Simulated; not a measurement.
Reactions of CH4F2O2Sn, SMILES `C[O][Sn]([OH])([F])[F]`.

Program: an electronic-structure code. Geometries: PBE0-D4/def2-TZVP. ΔE: electronic, gas phase. CCSD(T)/CBS is the MP2 limit (def2-TZVPP, def2-QZVPP) plus CCSD(T) − MP2 in def2-TZVPP, frozen cores. This one scheme is used for every species, atoms too. DFT in def2-TZVPP. Open shells (•) are unrestricted, without spin–orbit coupling. Spin–orbit coupling would lower the free atoms: a little for C, F, O; strongly for Sn. Elements past krypton have def2 core potentials. For Sn outer-core shells are correlated without core-valence functions, so the limit isn't a true one: a few kJ/mol of doubt a bond, and 10 to 20 or more in all where bonds break to atoms. Each species was taken in one conformer, which may not be the lowest.

```json
{"reaction": "`C[O][Sn]([OH])([F])[F]` → `C[O][Sn][F]` + `OF`", "MP2/CBS(def2) (kJ/mol)": "464", "B2PLYP (kJ/mol)": "413"}
{"reaction": "`C[O][Sn]([OH])([F])[F]` + HCl → `C[O][Sn]([OH])([F])[Cl]` + H–F", "MP2/CBS(def2) (kJ/mol)": "-47", "B2PLYP (kJ/mol)": "-35"}
{"reaction": "`C[O][Sn]([OH])([F])[F]` + NH₃ → `C[O][Sn]([NH2])([F])[F]` + H₂O", "MP2/CBS(def2) (kJ/mol)": "7", "B2PLYP (kJ/mol)": "12"}
{"reaction": "`C[O][Sn]([OH])([F])[F]` + H₂ → `[OH][SnH]([F])[F]` + CH₃OH", "MP2/CBS(def2) (kJ/mol)": "0", "B2PLYP (kJ/mol)": "-14"}
{"reaction": "`C[O][Sn]([OH])([F])[F]` + CH₃OH → `C[O][Sn]([F])([F])[O]C` + H₂O", "MP2/CBS(def2) (kJ/mol)": "0", "B2PLYP (kJ/mol)": "6"}
{"reaction": "`C[O][Sn]([OH])([F])[F]` → C• + 2 F• + 4 H• + 2 O• + Sn•", "MP2/CBS(def2) (kJ/mol)": "3778", "B2PLYP (kJ/mol)": "3571"}
{"reaction": "`C[O][Sn]([OH])([F])[F]` → F₂ + `C[O][Sn][OH]`", "MP2/CBS(def2) (kJ/mol)": "634", "B2PLYP (kJ/mol)": "582"}
{"reaction": "`C[O][Sn]([OH])([F])[F]` + SiH₄ → `[OH][Sn]([F])([F])[SiH3]` + CH₃OH", "MP2/CBS(def2) (kJ/mol)": "-31", "B2PLYP (kJ/mol)": "-32"}
```

Problem. Give the CCSD(T)/CBS values in the same order. (Best estimate.)

Solution. The program gave: 443, -41, 8, -7, 1, 3663, 610, -31 kJ/mol.

Largest T1 diagnostic: 0.017, for `C[O][Sn][F]`.

Wall-clock times of runs on species here (2 to 13 atoms): PBE0-D4/def2-TZVPP single point (17 runs), 0.05 to 5.5 s each on 2 to 4 threads, plus one NVIDIA H100 GPU for 2 of the runs; PBE0-D4/def2-TZVP vibrational analysis (16 runs), 0.15 s to 4.3 min each on 2 to 4 threads, plus one NVIDIA H100 GPU for 3 of the runs. They ran on AMD EPYC 7R13 or Arm Neoverse N1 (where recorded). Some hosts and some GPUs were shared, so the times are rough. The program was a development build.
